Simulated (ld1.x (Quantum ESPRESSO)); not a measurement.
The numbers below are computed, except where a source is named.
## Pseudopotentials across the periodic table

Generated with ld1.x 7.5 (TM, RRKJ, ultrasoft, PAW), atompaw 4.2 or ONCVPSP 4.0.1. The cutoff is in Ry: for ld1.x and atompaw files where the sum of valence levels is converged to 10 mRy in a Bessel basis, for ONCV files where the hardest occupied wave has 1 mHa per electron of residual kinetic energy. The error is the largest all-electron minus pseudo excitation energy over each file’s own four to seven test configurations (ionisations up to +4, promotions, holes and added fractions of an electron), all of which were solved. The labels leave out finer settings (local radius, basis sizes, second energies), which also bear on the numbers. Spin-polarised tests are not counted. The rows are a selection from randomly drawn settings: files with unsolved tests, undetermined cutoffs or missed reference levels are left out.

A true bound ghost makes a file unfit for plane-wave use even where its test errors are small: the radial tests pick states by their node count and pass the ghost by.

```csv
element,potential,cutoff (Ry),largest error (meV),bound ghosts
C,"RRKJ, LDA (PZ), scalar-relativistic, rc 1.35/2.05 (sp), local smoothed, core correction no, reference 2s2 2p2",40,+849,none
Al,"PAW, PBE, scalar-relativistic, rc 1.90/2.65 (sp), local smoothed, core correction yes, reference 3s2 3p1",8,-18,none
Si,"TM, BLYP, scalar-relativistic, rc 1.65/1.90 (sp), local smoothed, core correction yes, reference 3s2 3p2",15,+75,none
Ge,"ultrasoft, PBE, scalar-relativistic, rc 1.65/2.15/1.60 (spd), local smoothed, core correction no, reference 4s2 4p2",12,+64,d
Mo,"TM, BLYP, scalar-relativistic, rc 2.10/2.65/2.35 (spd), local s, core correction yes, reference 4d5 5s0.5 5p0",35,-587,none
Hg,"ultrasoft, PBEsol, scalar-relativistic, rc 2.30/2.55/1.80/2.70 (spdf), local smoothed, core correction yes, reference 5d10 6s0 6p0",35,-73,none
```

Question: Fill in the row for S: PAW, PBEsol, scalar-relativistic, rc 1.35/1.20 (sp), local smoothed, core correction yes, reference 3s2 3p2.5.

Answer: cutoff 25 Ry, largest error -18 meV, bound ghosts: none.

Question: Fill in the row for Xe: ultrasoft, PBE, scalar-relativistic, rc 1.85/1.95/0.85 (spd), local smoothed, core correction yes, reference 4d10 5s2 5p6.

Answer: cutoff 180 Ry, largest error -119 meV, bound ghosts: s, p.

Question: Fill in the row for Rn: TM semilocal, PBE, scalar-relativistic, rc 1.50/2.05/1.75/2.20 (spdf), local f, core correction yes, reference 5d10 6s2 6p6.

Answer: cutoff 70 Ry, largest error -173 meV, bound ghosts: none.

Timing: 9 timed runs behind this took 0.96 to 2.5 s of wall time each (median 1.5 s), on one thread (processor not recorded).
